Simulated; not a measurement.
Start from `ClBCCl` and change one atom or group to get `SCBCl`.

PBE0-D4/def2-TZVP geometries, multiplicity 1. Each molecule was computed in one conformer, which needn't be the lowest.

| property | `ClBCCl` |
| --- | --- |
| LUMO energy (PBE0/def2-TZVPP) / eV | -1.63 |
| LUMO energy (B3LYP/def2-TZVPP) / eV | -1.83 |
| size of the dipole moment (ωB97M-V/def2-TZVPP) / D | 1.67 |
| ideal-gas entropy at 298 K and 1 bar (rigid rotor, harmonic PBE0-D4/def2-TZVP) / J/(mol·K) | 312 |
| LUMO energy (ωB97M-V/def2-TZVPP) / eV | 0.40 |
| HOMO energy (B3LYP/def2-TZVPP) / eV | -8.20 |

Task: Give the same properties after the change, and the shifts. (An estimate is asked.)

Result: The calculation gave: 
```tsv
property	`SCBCl`	shift
LUMO energy (PBE0/def2-TZVPP) / eV	-1.60	0.03
LUMO energy (B3LYP/def2-TZVPP) / eV	-1.80	0.03
size of the dipole moment (ωB97M-V/def2-TZVPP) / D	1.38	-0.29
ideal-gas entropy at 298 K and 1 bar (rigid rotor, harmonic PBE0-D4/def2-TZVP) / J/(mol·K)	335	23
LUMO energy (ωB97M-V/def2-TZVPP) / eV	0.44	0.04
HOMO energy (B3LYP/def2-TZVPP) / eV	-6.73	1.47
```

The zero-point energy changes by 19.8 kJ/mol with +3 modes. Dipoles are sizes alone; their direction can turn. Modes under 60 cm⁻¹, often nearly free rotors, make the harmonic entropy too high.

B3LYP here is the variant with VWN-RPA as its local correlation; programs differ in this.

Positive LUMOs are unbound, so they and the gaps depend on the basis.

Wall-clock times of runs on species here (7 to 8 atoms): PBE0-D4/def2-TZVPP single point (2 runs), 3 to 5 s each; B97M-V/def2-TZVPP single point (2 runs), 9.5 to 11 s each; PBE0-D4/def2-TZVP relaxation (2 runs), 30 s to 2 min each; PBE0-D4/def2-TZVP vibrational analysis (2 runs), 95 s to 2.8 min each. They ran on 2 threads of Arm Neoverse V1 or Intel Xeon Platinum 8259CL. The hosts were shared, so the times are rough. The program was a development build.
